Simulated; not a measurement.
Reactions of `F[SiH2]C(F)S`.

Calculated with an electronic-structure code (gas phase, PBE0-D4/def2-TZVP geometries, no zero-point term in ΔE). CCSD(T)/CBS adds triple-zeta CCSD(T) − MP2 to the extrapolated MP2 energy (def2 sets, frozen cores). This one scheme is used for every species. DFT in def2-TZVPP. One conformer a species, not always the lowest.

```csv
reaction,PBE0-D4 (eV),PBE-D4 (eV),MP2/CBS(def2) (eV)
`F[SiH2]C(F)S` + H₂O → `OC(S)[SiH2]F` + H–F,-0.09,-0.06,-0.16
`F[SiH2]C(F)S` + BH₃ → `BC(F)[SiH2]F` + H₂S,-0.68,-0.69,-0.59
`F[SiH2]C(F)S` + `N[SiH2]S` → `N[SiH2]S[SiH2]F` + `FCS`,-0.97,-0.93,-1.00
`F[SiH2]C(F)S` → `FCS` + `F[SiH]`,2.05,1.95,2.14
`F[SiH2]C(F)S` + `O=CO` → `O=CO[SiH2]F` + `FCS`,-1.01,-0.93,-1.14
`F[SiH2]C(F)S` + CH₄ → `C[SiH2]C(F)S` + H–F,1.30,1.30,1.36
```

Question: Give the CCSD(T)/CBS values in the same order. (Best estimate.)

Answer: Computed: -0.11, -0.62, -0.94, 1.97, -1.13, 1.37 eV.

Largest T1 diagnostic: 0.016, for `O=CO`.

Wall times of runs on species here: PBE0-D4/def2-TZVP vibrational analysis (12 runs), 0.8 s to 3.7 min each. They ran on 2 to 4 threads of various AMD EPYC and Arm Neoverse processors (where recorded). Some shared hosts; development build.
